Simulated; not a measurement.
One change: `C#CB(C)F` becomes `CB(F)[SiH3]`.

PBE0-D4/def2-TZVP geometries, multiplicity 1.

```json
{"property": "LUMO energy (B3LYP/def2-TZVPP) / eV", "`C#CB(C)F`": "-1.60"}
{"property": "size of the dipole moment (ωB97M-V/def2-TZVPP) / D", "`C#CB(C)F`": "1.56"}
{"property": "HOMO–LUMO gap (PBE/def2-TZVPP) / eV", "`C#CB(C)F`": "4.81"}
{"property": "HOMO energy (PBE0/def2-TZVPP) / eV", "`C#CB(C)F`": "-8.40"}
{"property": "LUMO energy (ωB97M-V/def2-TZVPP) / eV", "`C#CB(C)F`": "0.71"}
{"property": "size of the dipole moment (B3LYP/def2-TZVPP) / D", "`C#CB(C)F`": "1.60"}
```

**Question.** Give the same properties after the change, and the shifts. (Best estimate.)

**Answer.** The calculation gave: 
```json
{"property": "LUMO energy (B3LYP/def2-TZVPP) / eV", "`CB(F)[SiH3]`": "-1.42", "shift": "0.18"}
{"property": "size of the dipole moment (ωB97M-V/def2-TZVPP) / D", "`CB(F)[SiH3]`": "1.33", "shift": "-0.23"}
{"property": "HOMO–LUMO gap (PBE/def2-TZVPP) / eV", "`CB(F)[SiH3]`": "4.46", "shift": "-0.35"}
{"property": "HOMO energy (PBE0/def2-TZVPP) / eV", "`CB(F)[SiH3]`": "-7.95", "shift": "0.45"}
{"property": "LUMO energy (ωB97M-V/def2-TZVPP) / eV", "`CB(F)[SiH3]`": "0.79", "shift": "0.08"}
{"property": "size of the dipole moment (B3LYP/def2-TZVPP) / D", "`CB(F)[SiH3]`": "1.33", "shift": "-0.27"}
```

With PBE0 the HOMO rises by 0.45 eV and the LUMO rises by 0.17 eV, so the gap narrows by about 0.28 eV. PBE moves the HOMO by 0.50 eV and ωB97M-V by 0.57 eV. Dipoles are sizes alone; their direction can turn.

B3LYP here is the variant with VWN-RPA as its local correlation; programs differ in this.

Positive LUMOs are unbound, so they and the gaps depend on the basis.

Wall times of runs on species here (9 to 10 atoms): PBE0-D4/def2-TZVPP single point (2 runs), 2.1 to 3.4 s each; B97M-V/def2-TZVPP single point (2 runs), 4.7 to 12 s each; wB97M-V/def2-TZVPP single point (2 runs), 6.5 to 16 s each; PBE0-D4/def2-TZVP relaxation (2 runs), 29 to 76 s each; PBE0-D4/def2-TZVP vibrational analysis (2 runs), 77 s to 2.4 min each. They ran on 2 threads (processor not recorded). The program was a development build.
